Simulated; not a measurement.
Born–Oppenheimer molecular dynamics of H8SeSiSn (11 atoms, charge 0, multiplicity 1). It starts at the highest image of a converged band. Of that band: Neighbouring images differ by up to 1.7 eV, so the band resolves the path poorly. A vibrational analysis at the climbing image gives one clearly imaginary mode, 1015i cm⁻¹: a first-order saddle point.

Method: RKS PBE-D4/def2-SVP.

- ensemble: NVE (velocity Verlet)
- time step: 0.5 fs
- steps asked: 200
- starting velocities drawn for: 100 K
- seed: 3466

First frame:

```xyz
11
Properties=species:S:1:pos:R:3
Sn -1.306 -0.691 0.092
Si 0.882 1.016 -0.908
H -1.221 -2.086 -0.915
H -2.273 -0.866 1.520
H -2.037 0.660 -0.762
H 0.938 -0.353 0.323
Se 1.038 -1.559 1.698
H 0.382 2.327 -0.356
H 0.384 0.863 -2.324
H 2.392 1.077 -0.956
H 0.821 -0.388 2.587
```

(1) What does the run give?

(2) What happens to the structure?

(3) How do temperature and energy run in time?

Answers

(1) The run went to its last step.

| Item | Value |
| --- | --- |
| steps done | 200 |
| time covered | 100 fs |
| mean temperature over the second half | 994 K |
| spread of the potential energy over the second half | 11.5 meV per atom |
| mean potential energy of the second half above the start | -94.5 meV per atom |

The conserved energy stayed within 0.068 meV per atom of its start (net change -0.061 meV per atom), so the integration is sound. The system heated up, since it started high on the potential surface and ran downhill. A run of 0.1 ps of so small a system gives no equilibrium averages. The orbitals stay closed-shell, which can raise the energy where a bond breaks towards radicals; this wasn't checked here.

(2) The step under study would form Sn1–Se7, Si2–H6 and break Sn1–Si2, H6–Se7. These pairs go: Sn1–Se7 2.97 → 3.78 Å, Si2–H6 1.84 → 5.62 Å, Sn1–Si2 2.95 → 2.51 Å, H6–Se7 1.83 → 1.51 Å. In the last frame they stand as before the step (other bonds may differ from the relaxed reactants and products). It ends as H2Se + H6SiSn. Pairs count as bonded within 1.25 times the sum of covalent radii (0.12 Å more for H–H). Another seed would give other details.

(3) 
```json
{"time (fs)": "0.0", "T (K)": "100", "potential energy less start (eV)": "0.000", "conserved less start (meV/atom)": "0.00"}
{"time (fs)": "5.0", "T (K)": "61", "potential energy less start (eV)": "0.046", "conserved less start (meV/atom)": "0.02"}
{"time (fs)": "10.0", "T (K)": "51", "potential energy less start (eV)": "0.058", "conserved less start (meV/atom)": "0.01"}
{"time (fs)": "15.0", "T (K)": "86", "potential energy less start (eV)": "0.016", "conserved less start (meV/atom)": "0.02"}
{"time (fs)": "20.0", "T (K)": "207", "potential energy less start (eV)": "-0.125", "conserved less start (meV/atom)": "-0.02"}
{"time (fs)": "25.0", "T (K)": "302", "potential energy less start (eV)": "-0.235", "conserved less start (meV/atom)": "-0.01"}
{"time (fs)": "30.0", "T (K)": "441", "potential energy less start (eV)": "-0.397", "conserved less start (meV/atom)": "0.03"}
{"time (fs)": "35.0", "T (K)": "770", "potential energy less start (eV)": "-0.780", "conserved less start (meV/atom)": "-0.05"}
{"time (fs)": "40.0", "T (K)": "953", "potential energy less start (eV)": "-0.993", "conserved less start (meV/atom)": "-0.04"}
{"time (fs)": "45.0", "T (K)": "946", "potential energy less start (eV)": "-0.984", "conserved less start (meV/atom)": "0.02"}
{"time (fs)": "50.0", "T (K)": "1054", "potential energy less start (eV)": "-1.110", "conserved less start (meV/atom)": "-0.04"}
{"time (fs)": "55.0", "T (K)": "1065", "potential energy less start (eV)": "-1.123", "conserved less start (meV/atom)": "-0.05"}
{"time (fs)": "60.0", "T (K)": "942", "potential energy less start (eV)": "-0.980", "conserved less start (meV/atom)": "0.03"}
{"time (fs)": "65.0", "T (K)": "1032", "potential energy less start (eV)": "-1.085", "conserved less start (meV/atom)": "-0.04"}
{"time (fs)": "70.0", "T (K)": "996", "potential energy less start (eV)": "-1.043", "conserved less start (meV/atom)": "-0.05"}
{"time (fs)": "75.0", "T (K)": "846", "potential energy less start (eV)": "-0.868", "conserved less start (meV/atom)": "0.03"}
{"time (fs)": "80.0", "T (K)": "889", "potential energy less start (eV)": "-0.918", "conserved less start (meV/atom)": "-0.04"}
{"time (fs)": "85.0", "T (K)": "910", "potential energy less start (eV)": "-0.942", "conserved less start (meV/atom)": "-0.04"}
{"time (fs)": "90.0", "T (K)": "960", "potential energy less start (eV)": "-1.001", "conserved less start (meV/atom)": "0.02"}
{"time (fs)": "95.0", "T (K)": "1160", "potential energy less start (eV)": "-1.234", "conserved less start (meV/atom)": "-0.01"}
{"time (fs)": "100.0", "T (K)": "1279", "potential energy less start (eV)": "-1.372", "conserved less start (meV/atom)": "-0.06"}
```

The run took 7.8 min on 2 threads of Arm Neoverse V1, on a shared host, peak memory 0.16 GiB.
